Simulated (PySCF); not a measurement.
The aim was a calculation of CH4AlClO (SMILES [CH3][Al]([OH])[Cl]), singlet, at a GFN2-xTB geometry (such geometries of metal compounds can be far from the true shape) with PySCF with CASSCF(2,4)/6-31G.

Input for PySCF:
```python
from pyscf import gto, scf, mcscf
import numpy

mol = gto.Mole()
mol.atom = '''
    Al   -0.35099601    0.00279263    0.06417165
    Cl    1.60447754    0.16047665   -0.49298651
    C    -0.94676227   -1.18412398    1.54635733
    H    -1.66719795   -1.92115986    1.19048624
    H    -1.44904223   -0.61174630    2.32673694
    H    -0.11628788   -1.72024355    2.00473285
    O    -1.46147285    0.89811040   -0.75438394
    H    -2.10828559    1.40860301   -1.21848930
'''
mol.basis = '6-31g'
mol.verbose = 4
mol.build()

mf = scf.RHF(mol)
mf.kernel()
mc = mcscf.CASSCF(mf, 4, 3)
mc.fix_spin_(ss=0.0)
mc.kernel()
occ = numpy.linalg.eigvalsh(mc.fcisolver.make_rdm1(mc.ci, mc.ncas, mc.nelecas))[::-1]
ss = mc.fcisolver.spin_square(mc.ci, mc.ncas, mc.nelecas)[0]
print('natural occupations', occ.round(4), ' <S^2>', round(ss, 4))
```

The log (banner, timings and long lists left out):

```
******** <class 'pyscf.scf.hf.RHF'> ********
method = RHF
initial guess = minao
damping factor = 0
level_shift factor = 0
DIIS = <class 'pyscf.scf.diis.CDIIS'>
diis_start_cycle = 1
diis_space = 8
diis_damp = 0
SCF conv_tol = 1e-09
SCF conv_tol_grad = None
SCF max_cycles = 50
direct_scf = True
direct_scf_tol = 1e-13
Set gradient conv threshold to 3.16228e-05
Initial guess from minao.
init E= -816.716613111088
  HOMO = -0.340656881592372  LUMO = 0.0111695513179244  gap/eV = 9.57368
cycle= 1 E= -816.428210071  delta_E= 0.288  |g|= 0.542  |ddm|= 2.33
  HOMO = -0.388446091846003  LUMO = 0.0930961539597435  gap/eV = 13.10343
cycle= 2 E= -816.478686543679  delta_E= -0.0505  |g|= 0.325  |ddm|= 0.704
  HOMO = -0.42546472697672  LUMO = 0.0893540976656777  gap/eV = 14.00893
cycle= 3 E= -816.49871241512  delta_E= -0.02  |g|= 0.0375  |ddm|= 0.229
  HOMO = -0.425264315203398  LUMO = 0.092753353254283  gap/eV = 14.09598
cycle= 4 E= -816.499269053865  delta_E= -0.000557  |g|= 0.00776  |ddm|= 0.0678
  HOMO = -0.425145644546707  LUMO = 0.0924341835915783  gap/eV = 14.08406
cycle= 5 E= -816.499296438209  delta_E= -2.74e-05  |g|= 0.00167  |ddm|= 0.0158
  HOMO = -0.425400172743057  LUMO = 0.0922941877538503  gap/eV = 14.08718
cycle= 6 E= -816.499298780308  delta_E= -2.34e-06  |g|= 0.000394  |ddm|= 0.00548
  HOMO = -0.425500727255971  LUMO = 0.0923026153057038  gap/eV = 14.09015
cycle= 7 E= -816.499298908929  delta_E= -1.29e-07  |g|= 0.000145  |ddm|= 0.0011
  HOMO = -0.425478085940527  LUMO = 0.0923070777760919  gap/eV = 14.08965
cycle= 8 E= -816.499298920731  delta_E= -1.18e-08  |g|= 3.08e-05  |ddm|= 0.000291
  HOMO = -0.425485763486375  LUMO = 0.0923035738707461  gap/eV = 14.08977
cycle= 9 E= -816.499298921394  delta_E= -6.63e-10  |g|= 4.8e-06  |ddm|= 7.93e-05
  HOMO = -0.425485058653356  LUMO = 0.0923039433238275  gap/eV = 14.08976
Extra cycle  E= -816.499298921414  delta_E= -1.96e-11  |g|= 1.96e-06  |ddm|= 1.03e-05
converged SCF energy = -816.499298921414
Traceback (most recent call last):
  File "input.py", line 23, in <module>
  File "site-packages/pyscf/mcscf/mc1step.py", line 870, in kernel
  File "site-packages/pyscf/mcscf/casci.py", line 875, in check_sanity
  File "site-packages/pyscf/mcscf/casci.py", line 825, in ncore
AssertionError
```

**Question.** What went wrong, and how is it mended?

**Answer.** The active electrons leave an odd number for the core. The run stops with an error: `AssertionError`. Mend: 2 active electrons.
```diff
 mf.kernel()
-mc = mcscf.CASSCF(mf, 4, 3)
+mc = mcscf.CASSCF(mf, 4, 2)
 mc.fix_spin_(ss=0.0)
```
The mended run converges to -816.51443 Eh.
